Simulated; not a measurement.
The gradient vanishes at this geometry of [CH5O]+.

```xyz
7

C     -0.6331     0.0011     0.1202
O      0.8543    -0.2460    -0.0762
H     -1.1206    -0.7615    -0.4929
H     -0.8610     1.0236    -0.1963
H     -0.8005    -0.1703     1.1868
H      1.4228     0.3393     0.4760
H      1.1382    -0.1862    -1.0178
```
Charge +1, spin multiplicity 1.

Q: Minimum or saddle, according to PBE-D3(BJ)/def2-TZVP, restricted?

A: Minimum. Modes (cm⁻¹): 250, 706, 811, 916, 1132, 1249 (the lowest ones). The finite-difference Hessian keeps the D3 coordination weights fixed.
